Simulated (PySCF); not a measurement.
Al(F)2(OH)(AsH3) (AlAsF₂H₄O), SMILES [AsH3].[OH][Al]([F])[F] (of its parts, which are bonded in the computed structure), neutral, multiplicity 1. Atoms are numbered in the order given.

```xyz
9

Al    -0.0278     0.5649     0.9890
F      1.5280     0.3214     1.5577
F     -1.2164    -0.2897     1.8015
O     -0.4233     2.0273     0.2008
H     -0.5186     2.9008     0.5820
As     0.0400    -0.7157    -1.2047
H      0.3403    -2.1869    -1.2526
H      1.0146    -0.2401    -2.2422
H     -1.2137    -0.7019    -2.0295
```

The structure is a stationary point at ωB97X-D3(BJ)/def2-SVP. A frequency run showed that this geometry is not a minimum. The structure was generated by enumeration; whether it is a known compound was not checked. One conformer was computed; it need not be the lowest.

Computed with PySCF with HF/def2-TZVP.

Isolated molecule, no solvent.

```yaml
total_energy: -2752.54344 hartree
highest_occupied_level: -12.48 eV
lowest_empty_level: 2.73 eV
orbital_gap: 15.22 eV
dipole_moment: 4.30 D
quadrupole, principal values (traceless, Buckingham form, about the centre of nuclear charge): -8.90, -7.16, 16.06 D·Å
mean_static_polarisability: 48.0 bohr³ (7.11 Å³)
polarisability_principal_values: 44.5, 46.4, 53.0 bohr³
```
